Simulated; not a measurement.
Reactions of `COC(F)CCl`.

Calculated with an electronic-structure code (gas phase, PBE0-D4/def2-TZVP geometries, no zero-point term in ΔE). CCSD(T)/CBS is the MP2 limit (def2-TZVPP, def2-QZVPP) plus CCSD(T) − MP2 in def2-TZVPP, frozen cores. This one scheme is used for every species, atoms too. Open shells (•) are unrestricted, without spin–orbit coupling. Spin–orbit coupling would lower the free atoms: a little for C, Cl, F, O. Each species was taken in one conformer, which may not be the lowest.

```json
{"reaction": "`COC(F)CCl` + CH₄ → `CC(F)CCl` + CH₃OH", "CCSD(T)/CBS(def2) (kJ/mol)": "3"}
{"reaction": "`COC(F)CCl` + `C=N` → `C=NC(F)OC` + `CCl`", "CCSD(T)/CBS(def2) (kJ/mol)": "9"}
{"reaction": "`COC(F)CCl` + `CCCl` → `CC(Cl)CCl` + `COCF`", "CCSD(T)/CBS(def2) (kJ/mol)": "4"}
{"reaction": "`COC(F)CCl` + H₂ → `COCCCl` + H–F", "CCSD(T)/CBS(def2) (kJ/mol)": "-60"}
{"reaction": "`COC(F)CCl` + `BO` → `OBCCl` + `COCF`", "CCSD(T)/CBS(def2) (kJ/mol)": "?"}
{"reaction": "`COC(F)CCl` + H₂ → `COC(C)F` + HCl", "CCSD(T)/CBS(def2) (kJ/mol)": "?"}
{"reaction": "`COC(F)CCl` + CH₃OH → `COC(F)OC` + `CCl`", "CCSD(T)/CBS(def2) (kJ/mol)": "3"}
{"reaction": "`COC(F)CCl` + H₂ → `FCCCl` + CH₃OH", "CCSD(T)/CBS(def2) (kJ/mol)": "?"}
{"reaction": "`COC(F)CCl` → 3 C• + Cl• + F• + 6 H• + O•", "CCSD(T)/CBS(def2) (kJ/mol)": "4566"}
```

(1) Fill in the missing values. (Estimate.)

Largest T1 diagnostic: 0.014, for `BO`.

Results:

(1) Computed: `COC(F)CCl` + `BO` → `OBCCl` + `COCF`: -37.5 kJ/mol; `COC(F)CCl` + H₂ → `COC(C)F` + HCl: -90.3 kJ/mol; `COC(F)CCl` + H₂ → `FCCCl` + CH₃OH: -44.5 kJ/mol.

Wall-clock times of runs on species here (2 to 13 atoms): PBE0-D4/def2-TZVPP single point (19 runs), 0.05 to 3.5 s each on 2 to 4 threads, plus one NVIDIA H100 GPU for one of the runs; MP2/def2-QZVPP single point (10 runs), 4.1 to 32 s each on 2 to 4 threads, plus one NVIDIA H100 GPU for one of the runs. They ran on various AMD EPYC, Arm Neoverse and Intel Xeon processors (where recorded). Some hosts and some GPUs were shared with other jobs. The program was a development build.
